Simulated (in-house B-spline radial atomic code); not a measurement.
## Am⁶⁺: [Rn] 5f3

Method: Dirac-Kohn-Sham BLYP, spherical fractional occupations, Fermi nucleus of rms radius 5.9048 fm. Calculated with a B-spline radial code for spherical atoms.

Screening seen three ways: the hydrogenic charge with the same mean radius, Z_r = [3n² - l(l+1)]/(2<r>), the one with the same energy, Z_e = n√(-2ε), and Slater's rules. Values are occupation-weighted means over j. An effective charge above Z reflects the relativistic contraction of the inner shells.

```
shell  electrons   ε (eV)  <r> (bohr)     Z_r    Z_e  Slater
   1s          2  -125170     0.01302  115.22  95.92   94.70
   2s          2   -23734      0.0538  111.53  83.53   90.85
   2p          6   -19948     0.05043   99.16  76.58   90.85
   3s          2  -6115.3      0.1402   96.27  63.60   83.75
   3p          6  -5052.4      0.1441   86.72  57.81   83.75
   3d         10  -3994.2      0.1329   79.02  51.40   73.85
   4s          2  -1647.9      0.3039   78.99  44.02   67.25
   4p          6  -1295.2      0.3263   70.49  39.03   67.25
   4d         10  -903.97      0.3407   61.64  32.60   55.85
   4f         14  -522.49      0.3342   53.86  24.79   44.45
   5s          2  -433.72      0.6254   59.96  28.23   37.35
   5p          6   -320.5      0.6988   52.23  24.27   37.35
   5d         10  -191.58      0.8134   42.41  18.76   23.85
   6s          2  -123.29       1.311   41.19  18.06   14.70
   6p          6  -92.143       1.537   34.47  15.61   14.70
   5f          3  -77.863       1.103   28.55  11.96   16.30
```

The least bound orbital is 5f7/2 at -77.18 eV, while the most diffuse is 6p3/2 (<r> = 1.595 bohr against 1.111 bohr): energy order and size order differ.

Spin-orbit splittings of the orbital energies (j = l + 1/2 above j = l - 1/2 when positive): 2p 4495 eV, 3p 1044 eV, 3d 208 eV, 4p 276.8 eV, 4d 50.39 eV, 4f 13.5 eV, 5p 68.82 eV, 5d 10.47 eV, 6p 14.11 eV, 5f 1.593 eV.

For the 1s electron the small component carries 13.7 % of the norm, the zero-frequency Breit interaction raises the level by 572.5 eV, self-energy by 399.8 eV, and vacuum polarisation lowers it by 104.5 eV.

The density falls to 0.001 bohr⁻³ at 3.106 bohr; Σ<r²> = 40.108 bohr² gives, by the non-relativistic formula and without the paramagnetism of open shells, a Langevin diamagnetic susceptibility of -31.77×10⁻⁶ cm³/mol.

The run behind this took 2.9 s of wall time on one thread (processor not recorded).
